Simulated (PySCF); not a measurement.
Bonds: Zr1-C2 2.549 Å, Zr1-C4 2.489 Å, Zr1-C5 2.454 Å, Zr1-C6 2.462 Å, Zr1-C7 2.492 Å, Zr1-Cl13 2.353 Å, Zr1-Cl14 2.355 Å, Zr1-Cl15 2.377 Å, C2-O3 1.336 Å, C2-C4 1.416 Å, C2-C7 1.422 Å, C4-C5 1.423 Å, C5-C6 1.412 Å, C6-C7 1.420 Å. O3 carries H8; C4 carries H9; C5 carries H10; C6 carries H11; C7 carries H12.

PySCF 2.14.0 with density-fitted response routines calculation with PBE0-D3(BJ)/def2-SVP geometry and GIAO KT2/pcSseg-1 (def2-TZVP on Zr) shieldings; single conformer, one averaged value for each set of equivalent atoms, scalar relativity only through the core potential, isolated molecule.

References, each an isolated molecule treated in the same way: $^{13}$C (σref 183.22) and $^{1}$H (σref 31.18) vs TMS; H2O for $^{17}$O (σref 330.66); $^{35}$Cl (σref 942.74) vs HCl.

```tsv
atoms	nucleus	count	δ (ppm)
H9/H12	$^{1}$H	2	5.72
Cl13/Cl14/Cl15	$^{35}$Cl	3	490
H10/H11	$^{1}$H	2	6.22
C5/C6	$^{13}$C	2	107.5
O3	$^{17}$O	1	?
C2	$^{13}$C	1	?
H8	$^{1}$H	1	4.42
C4/C7	$^{13}$C	2	100.3
```

Q: Complete the table.

A: 
- C2: 147.1 ppm, carbon bonded to 2 C, O, Zr
- O3: 113.5 ppm, oxygen bonded to C, H

Zr is described by an effective core potential, so it has no shielding of its own here; spin–orbit effects on the atoms bonded to it, which can be large, are absent, and the values of these neighbours are rough. OH and NH positions are those of a molecule without intermolecular hydrogen bonds; in solution they move with solvent, concentration and temperature, and exchange usually removes their couplings. Shifts are as computed, not scaled to solution data. Of 1211 compounds with measured shifts, 218 miss one by over three times the rms of a fit or turn the order of signals round; such compounds aren't used in these exercises. The averaged Cl atoms aren't alike in the static structure (σ from 427 to 480 ppm); the average presumes fast exchange among these sites. Experimental scales use liquid or dissolved standards, which lie at an offset from isolated H2O (liquid H2O: subtract about 36 ppm).

Run time: the KT2/pcSseg-1 Zr:def2-TZVP NMR shielding run behind this (15 atoms in its input) needed 4.1 min (wall time) on one thread of Intel Xeon at 2.5 GHz, with a peak memory of 1.4 GiB. The host was shared with other jobs.
